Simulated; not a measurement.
Isolated molecules relaxed with PBE0-D4/def2-TZVP; ΔE leaves out vibrations. CCSD(T)/CBS adds triple-zeta CCSD(T) − MP2 to the extrapolated MP2 energy (def2 sets, frozen cores). This one scheme is used for every species. Functionals use def2-TZVPP. Triplets are unrestricted, without spin–orbit coupling. Each species was taken in one conformer, which may not be the lowest.

Reaction (formal loss of a carbene): `C[CH2][Al]([OH])[F]` → `[CH2]` (triplet) + `[CH3][Al]([OH])[F]`

```csv
species,PBE energy (Eh)
`C[CH2][Al]([OH])[F]`,-497.15675
`[CH2]` (triplet),-39.10530
`[CH3][Al]([OH])[F]`,-457.89226
```

Work out ΔE.

ΔE = (-39.10530) + (-457.89226) − (-497.15675) = 0.15919 Eh = +418.0 kJ/mol. CCSD(T)/CBS gives +417.1 kJ/mol.

Largest T1 diagnostic among the species: 0.012.

At CCSD(T), def2-SVP lies −13.2 kJ/mol from the extrapolated value and def2-TZVPP −10.9 kJ/mol. From BLYP to BHLYP (50 % exact exchange), in def2-TZVPP and without D4, ΔE moves by −5.7 kJ/mol.

Wall-clock times of runs on species here: PBE0-D4/def2-TZVP vibrational analysis (3 runs), 1.9 s to 1.8 min each. They ran on 2 to 4 threads of AMD EPYC 7R13 or Arm Neoverse V2 (where recorded). Some shared hosts; development build.
